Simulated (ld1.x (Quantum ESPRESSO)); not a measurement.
**Plane-wave convergence, TM potential for O (Z = 8)**

O, norm-conserving Troullier–Martins (Kleinman–Bylander form), made with ld1.x (Quantum ESPRESSO) 7.5 (BLYP, scalar-relativistic). Core [He], reference 2s2 2p4. Waves: 2s (bound): rc 0.80 bohr; 2p (bound): rc 2.00 bohr. Local part: the p channel. Core correction: a·sin(br)/r model core, default radius (core density twice the valence density).

The pseudo-atom Hamiltonian at the reference potential is diagonalised in spherical Bessel functions j_l(qr) that vanish at 20 bohr, with q² up to the cutoff. All-electron valence levels (Ry): 2s -1.7516, 2p -0.6632.

Question: How do the lowest levels (Ry) of each channel move with the cutoff, and are there ghosts?

Answer:

| cutoff (Ry) | s #1 | s #2 | p #1 | d #1 | d #2 | f #1 | f #2 | Σ f·Δε (mRy) |
| --- | --- | --- | --- | --- | --- | --- | --- | --- |
| 8 | -1.5838 | -0.0175 | -0.0586 | 0.0771 | 0.1788 | 0.1205 | 0.2545 | 2754.2 |
| 18 | -1.6099 | -0.0181 | -0.4651 | 0.0771 | 0.1788 | 0.1205 | 0.2545 | 1075.8 |
| 30 | -1.6507 | -0.0185 | -0.6488 | 0.0771 | 0.1788 | 0.1205 | 0.2545 | 259.7 |
| 50 | -1.7266 | -0.0199 | -0.6630 | 0.0771 | 0.1788 | 0.1205 | 0.2545 | 51.1 |
| 70 | -1.7457 | -0.0204 | -0.6631 | 0.0771 | 0.1788 | 0.1205 | 0.2545 | 12.2 |
| 110 | -1.7483 | -0.0204 | -0.6632 | 0.0771 | 0.1788 | 0.1205 | 0.2545 | 6.7 |
| 160 | -1.7504 | -0.0205 | -0.6632 | 0.0771 | 0.1788 | 0.1205 | 0.2545 | 2.4 |
| 260 | -1.7515 | -0.0205 | -0.6632 | 0.0771 | 0.1788 | 0.1205 | 0.2545 | 0.2 |
| 400 | -1.7516 | -0.0205 | -0.6632 | 0.0771 | 0.1788 | 0.1205 | 0.2545 | 0.0 |

Result: no extra level below or beside the all-electron valence levels (s, p, d, f tested); 10 mRy is reached at 80 Ry and 1 mRy at 200 Ry.

Its largest configuration-test error is +6238 meV.

Run time: the run behind this needed 2.1 s (wall time) on one thread (processor not recorded).
